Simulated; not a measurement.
`[CH3][GeH]([F])[N]=C=O` + `BN` → `B[NH][GeH]([CH3])[F]` + `N=C=O` at 500 K and 1 bar (ligand exchange at a Ge–N bond).

Calculated with an electronic-structure code (gas phase, PBE0-D4/def2-TZVP geometries, no zero-point term in ΔE). CCSD(T)/CBS adds triple-zeta CCSD(T) − MP2 to the extrapolated MP2 energy (def2 sets, frozen cores). This one scheme is used for every species. For Ge outer-core shells are correlated without core-valence functions, which leaves a few kJ/mol of doubt a bond. Scalar relativity is left out up to krypton. One conformer a species, not always the lowest.

| species | CCSD(T)/CBS energy (Eh) | H − E (kJ/mol) | S (J/(mol·K)) |
| --- | --- | --- | --- |
| `[CH3][GeH]([F])[N]=C=O` | -2384.36410 | 209.8 | 454.1 |
| `BN` | -81.93499 | 148.8 | 257.4 |
| `B[NH][GeH]([CH3])[F]` | -2297.76421 | 276.8 | 439.9 |
| `N=C=O` | -168.51995 | 77.7 | 264.2 |

H − E and S are ideal-gas, rigid-rotor, harmonic terms from PBE0-D4/def2-TZVP, for one conformer and one mirror image of each species. 1 Eh = 2625.50 kJ/mol, R = 8.31446 J/(mol·K).

**Question.** By hand: ΔE, ΔH, ΔS and ΔG.

**Answer.** ΔE = (-2297.76421) + (-168.51995) − (-2384.36410) − (-81.93499) = 0.01493 Eh = 39.2 kJ/mol. Δ(H − E) = 276.8 + 77.7 − 209.8 − 148.8 = -4.1, so ΔH = 35.1 kJ/mol. ΔS = 439.9 + 264.2 − 454.1 − 257.4 = -7.4 J/(mol·K). ΔG = 35.1 − 500 × (-7.4)/1000 = 38.8 kJ/mol.

**Question.** By hand: the equilibrium constant, and the temperature at which ΔG would vanish if ΔH and ΔS stayed fixed.

**Answer.** log₁₀ K = −ΔG/(RT ln 10) = -4.1. ΔH and −TΔS have one sign here, so there is no such temperature.

The number of gas molecules stays the same, so ΔS is small and ΔH decides. A doubt of 5 kJ/mol in ΔE shifts log₁₀ K by 0.5 here. Other conformers and mirror images would add mixing entropy, several J/(mol·K) or more a flexible species. Modes under 60 cm⁻¹, often nearly free rotors, make the harmonic entropy too high. These are equilibria of isolated gas molecules and say nothing of rates. Largest T1 diagnostic: 0.018 (customary marks: 0.02 for closed shells, 0.045 for open ones).

ΔS is within the doubt of such terms, so its sign, and with it that verdict, could turn.

Wall times of runs on species here (4 to 12 atoms): PBE0-D4/def2-TZVP relaxation (4 runs), 3.3 s to 2.7 min each; PBE0-D4/def2-TZVP vibrational analysis (4 runs), 9 s to 4.8 min each. They ran on 2 to 4 threads of Arm Neoverse V2 or virtual AMD Turin (where recorded). Some hosts were shared, and the program was a development build.
